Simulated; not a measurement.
Level of theory: HSE06/cc-pVTZ // PBE0-D3(BJ)/def2-TZVP run with an electronic-structure code.

Input:
```yaml
crystal:
  periodic: [false, false, false]
  atoms:
    - { symbol: O, position_ang: [1.703273, -1.036021, -0.23338] }
    - { symbol: C, position_ang: [1.763014, 0.278196, -0.184608] }
    - { symbol: C, position_ang: [0.486204, 0.207823, 0.010215] }
    - { symbol: Si, position_ang: [-1.288129, -0.063482, 0.26381] }
    - { symbol: H, position_ang: [2.614333, 0.940067, -0.287142] }
    - { symbol: H, position_ang: [-1.869056, 1.294845, 0.411422] }
    - { symbol: H, position_ang: [-1.525858, -0.864124, 1.490118] }
    - { symbol: H, position_ang: [-1.883781, -0.757304, -0.904651] }
basis:
  gaussian: { orbitals: cc-pVTZ }
hamiltonian:
  xc: hse06
```

Output:

```
WARN dft: RAYON_NUM_THREADS=2 ignored (pool sized by the plan → 2); use --threads N
Functional definition: HSE06
1037 factors; their error is unknown
94 factors; integrals over basis functions are off by at most 1.1e-6 eV
mean field evaluation 1: about -12049.5813 eV, gradient 4.0e1 eV
mean field evaluation 2: about -12042.7134 eV, gradient 6.9e1 eV
mean field evaluation 4: about -12052.8484 eV, gradient 5.4e0 eV
mean field evaluation 8: about -12052.9182 eV, gradient 1.4e-1 eV
mean field evaluation 16: about -12052.9456 eV, gradient 5.5e-5 eV
mean field -12052.94562006 eV, -442.9375817572 hartree, gradient 5.5e-5 eV, S^2 0.000000; 0 other end points of the search recorded, 0 dependent functions left out
reference -12052.94565725 eV, -442.9375831238 hartree; 19, 19 occupied and 161, 161 virtual orbitals, 1037 factors
Total energy: -12052.94565725 eV, -442.9375831238 hartree
```
